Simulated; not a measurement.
Values are calculated unless marked as measured or tabulated.
Rn3+, 83 electrons, occupied as [Hg] 6p3 (the NIST ground configuration). Code: a radial shooting solver on a logarithmic mesh with Libxc functionals. Model: Dirac Kohn-Sham, PBEsol, spin-unpolarised, spherical densities, finite nucleus; open shells fill j = l - 1/2 first; Fermi nuclear charge, rms radius 5.6915 fm.

Normalised radial functions P(r) = r R(r) (large component), r in bohr:

```
   r/bohr * 5p1/2 (the largest magnitude, 1.23, reaches the edge; | marks zero)
 0.001662                             |*
 0.002235                             |*
 0.003005                             |*
  0.00404                             | *
 0.005475                             | *
 0.007361                             |  *
 0.009897                             |   *
  0.01341                             |     *
  0.01803                             |      *
  0.02425                             |       *
  0.03286                             |       *
  0.04418                             |    *
   0.0594                             *
  0.07986                      *      |
   0.1082                  *          |
   0.1455                      *      |
   0.1956                             |     *
   0.2651                             |               *
   0.3565                             |         *
   0.4793                   *         |
   0.6495  *                          |
   0.8733  *                          |
    1.174              *              |
    1.579                        *    |
    2.139                            *|
    2.876                             *
    3.867                             *
    5.241                             *
    7.046                             *
```

5p1/2: eigenvalue -182.17 eV, 3 radial nodes at r = 0.0587, 0.174, 0.421 bohr, <r> = 0.811 bohr, 90 % of the charge inside 1.16 bohr.

Time and hardware: the calculation behind this took 0.18 s (wall time) on one thread (processor not recorded).
